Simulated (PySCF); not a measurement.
Input for PySCF:
```python
from pyscf import gto, scf, dft

mol = gto.M(
    atom='''
C     0.881968   -0.690356   -0.065206
C     2.334461   -0.222895   -0.008719
C    -0.045219    0.451333   -0.217277
H     0.630046   -1.249113    0.840933
H     0.771878   -1.394276   -0.906128
H     3.000275   -1.075943    0.092328
Cl   -1.689305    0.260271    0.153349
H     2.596858    0.314490   -0.916533
H     2.487241    0.439355    0.839254
H     0.204635    1.312395   -0.809565
''',
    basis='def2-tzvpd',
    charge=0,
    spin=1,
    verbose=4,
)

mf = dft.UKS(mol)
mf.xc = 'blyp'
mf = mf.density_fit(auxbasis='def2-universal-jkfit')
mf.kernel()
```

### Question
What does this run give for the number of basis functions, Mulliken (on the basis functions themselves) charges in atom order, <S^2>, HOMO energy, dipole moment?

### Answer

```json
{
 "number_of_basis_functions": "211",
 "Mulliken (on the basis functions themselves) charges in atom order": "C1 -0.12, C2 -1.12, C3 -0.30, H4 0.23, H5 0.24, H6 0.30, Cl7 -0.17, H8 0.30, H9 0.32, H10 0.32",
 "<S^2>": "0.753",
 "HOMO energy": "-4.27 eV",
 "dipole_moment": "1.47 D"
}
```

These values belong to the state on which the SCF converged, which isn't shown to be the lowest. Mulliken charges are unreliable in a basis with diffuse functions such as this one, so the -1.12 on the methyl carbon C2 shouldn't be read as a physical charge.
